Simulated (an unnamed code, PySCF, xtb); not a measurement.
Reaction 2 R1 + R2 → P1, each structure at its B3LYP-D3(BJ)/def2-TZVP stationary point, reached from a drawn start (curvature not checked).
R1, H2O (SMILES O) (charge 0, multiplicity 1, Z-matrix in Å and degrees):
```
O
H 1 0.9627
H 1 0.9627 2 105.24
```
R2: SiF4 (SMILES F[Si](F)(F)F), charge 0, multiplicity 1.
P1, F4H4O2Si (SMILES F[Si](F)(F)F.O.O) (charge 0, multiplicity 1, Z-matrix in Å and degrees):
```
O
H 1 0.9637
H 1 0.9638 2 106.37
H 1 1.9701 2 114.60 3 125.99
O 4 0.9681 3 158.74 1 177.10
H 5 0.9620 4 104.53 3 -116.99
F 6 2.6146 5 116.93 4 1.01
Si 7 1.5687 6 148.35 5 3.19
F 8 1.5693 7 111.32 6 -66.12
F 8 1.5693 7 111.33 9 125.13
F 8 1.5722 7 107.54 9 -117.42
```

| level | reaction energy (kcal/mol) | minus MP2/CBS(aug-cc-pV(T+d)Z, aug-cc-pV(Q+d)Z) + ΔCCSD(T)/aug-cc-pV(D+d)Z |
|---|---|---|
| GFN1-xTB | -11.72 | -2.73 |
| GFN2-xTB | -10.90 | -1.92 |
| HF/aug-cc-pV(D+d)Z | -6.00 | 2.99 |
| HF/aug-cc-pV(T+d)Z | -5.07 | 3.91 |
| HF/aug-cc-pV(Q+d)Z | -4.64 | 4.34 |
| SVWN5/def2-TZVPPD | -14.04 | -5.05 |
| PBE-D3(BJ)/def2-TZVPPD | -8.82 | 0.17 |
| PBE-D4/def2-TZVPPD | -8.98 | 0.01 |
| BLYP/def2-TZVPPD | -4.37 | 4.62 |
| BLYP-D3(BJ)/def2-TZVPPD | -7.95 | 1.04 |
| revPBE/def2-TZVPPD | -2.82 | 6.17 |
| revPBE-D3(BJ)/def2-TZVPPD | -6.83 | 2.16 |
| revPBE-D4/def2-TZVPPD | -7.78 | 1.21 |
| r2SCAN/def2-TZVPPD | -9.12 | -0.14 |
| r2SCAN-D3(BJ)/def2-TZVPPD | -9.80 | -0.81 |
| r2SCAN-D4/def2-TZVPPD | -9.76 | -0.77 |
| B97M-V/def2-TZVPPD | -9.06 | -0.08 |
| B3LYP/def2-TZVPPD | -5.92 | 3.06 |
| B3LYP-D4/def2-TZVPPD | -9.00 | -0.01 |
| PBE0/def2-TZVPPD | -7.21 | 1.78 |
| PBE0-D3(BJ)/def2-TZVPPD | -8.90 | 0.09 |
| PBE0-D4/def2-TZVPPD | -8.98 | 0.00 |
| BHLYP/def2-TZVPPD | -7.56 | 1.43 |
| BHLYP-D3(BJ)/def2-TZVPPD | -9.80 | -0.82 |
| M06-2X/def2-TZVPPD | -9.90 | -0.91 |
| CAM-B3LYP/def2-TZVPPD | -8.05 | 0.94 |
| CAM-B3LYP-D3(BJ)/def2-TZVPPD | -9.65 | -0.67 |
| CAM-B3LYP-D4/def2-TZVPPD | -9.86 | -0.88 |
| wB97X-V/def2-TZVPPD | -9.00 | -0.01 |
| wB97M-V/def2-TZVPPD | -9.08 | -0.10 |
| B2PLYP/def2-TZVPPD | -7.28 | 1.71 |
| B2PLYP-D4/def2-TZVPPD | -8.73 | 0.26 |
| MP2/aug-cc-pV(D+d)Z | -9.68 | -0.70 |
| MP2/aug-cc-pV(T+d)Z | -9.16 | -0.17 |
| MP2/CBS(aug-cc-pV(T+d)Z, aug-cc-pV(Q+d)Z) | -8.41 | 0.58 |
| SCS-MP2/aug-cc-pV(D+d)Z | -8.80 | 0.19 |
| SCS-MP2/aug-cc-pV(T+d)Z | -8.23 | 0.76 |
| CCSD/aug-cc-pV(D+d)Z | -9.51 | -0.53 |
| CCSD(T)/aug-cc-pV(D+d)Z | -10.26 | -1.27 |
| MP2/CBS(aug-cc-pV(T+d)Z, aug-cc-pV(Q+d)Z) + ΔCCSD(T)/aug-cc-pV(D+d)Z | -8.99 | 0.00 |

 The comparison column counts from a level with limits of its own.

P less R. No zero-point or thermal terms. One arrangement of each flexible species, with no search for the lowest. No counterpoise correction.

Cores are frozen in the correlated methods. CBS(a, b) extrapolates the correlation energy as X⁻³ and adds the Hartree–Fock energy of set b.

Programs: unnamed code; PySCF for M06-2X and the D3/D4 terms; xtb for the GFN methods. All values are computed, each at the level named.
